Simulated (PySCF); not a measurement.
A computed series MH3(H2O)

Computed with PySCF 2.14.0, PBE0, def2-SVP on the ligands, density fitting, scalar-relativistic core potentials, no spin-orbit coupling, vacuum. Each member is relaxed from one template within its symmetry. Distances are means of the shortest metal–ligand contacts, charges and spins Mulliken's; removal energies are rigid, with the ligand's formal charge and no counterpoise, so too large; for an anion taken off a cation in vacuum most of it is the attraction of opposite charges, and multiply charged cations can part far more cheaply with an electron moved from ligand to metal. lcecp potentials hold a fixed number of 4f electrons in the core, out of states, spins and gaps.

```tsv
metal	basis on the metal	point group	M–H (Å)	M–H2O (Å)	charge on M (e)	dipole (D)	removal of one H (eV)	strongest infrared band, degenerate modes summed (cm⁻¹)	unstable modes (below −25 cm⁻¹)
Ho	lcecp-1-SVP with ECP56	C1	2.019	2.356	0.54	5.24	9.32	–	1
Yb	lcecp-1-SVP with ECP59	C1	1.989	2.316	0.53	5.33	9.34	1410	0
Tl	def2-SVP with ECP60	Cs	1.749	2.587	0.14	3.30	10.45	1778	0
```

Problem. Order these by the M–H distance, lowest first.
A. Pm, lcecp-1-SVP with ECP50
B. Lr, Stuttgart RSC 1997 with ECP60
C. Gd, lcecp-1-SVP with ECP53
D. Y, def2-SVP with ECP28
E. Ce, lcecp-1-SVP with ECP47

Solution. B (1.971), D (2.015), C (2.062), A (2.098), E (2.141).

Problem. What else do they give?

Solution. 
```tsv
metal	basis on the metal	point group	M–H (Å)	M–H2O (Å)	charge on M (e)	dipole (D)	removal of one H (eV)	strongest infrared band, degenerate modes summed (cm⁻¹)	unstable modes (below −25 cm⁻¹)
Y	def2-SVP with ECP28	C1	2.015	2.283	0.83	4.06	10.12	1449	0
Ce	lcecp-1-SVP with ECP47	C1	2.141	2.447	0.79	3.85	9.01	1352	0
Pm	lcecp-1-SVP with ECP50	C1	2.098	2.388	0.73	3.98	9.16	1384	0
Gd	lcecp-1-SVP with ECP53	C1	2.062	2.343	0.77	4.14	9.91	1413	0
Lr	Stuttgart RSC 1997 with ECP60	C1	1.971	2.361	0.46	6.28	9.33	–	not given
```

From Ce to Yb the M–H distance shrinks by 0.15 Å, the lanthanide contraction.

Members with unstable modes aren't minima as they stand: saddle points kept by symmetry or, where the modes are soft, flat surfaces and noise. Moved off a saddle point of the template and relaxed again: Y, Ce, Pm, Gd, Ho, Yb, Lr. One start shape was tried for each, so a minimum needn't be the lowest isomer.

Run times: 31 timed runs behind this (inputs of 7 atoms) needed 0.4 s to 1.8 min of wall time each (median 11 s), on 2 threads of Arm Neoverse V2 or Intel Xeon Platinum 8488C (Sapphire Rapids). The hosts were shared with other jobs.
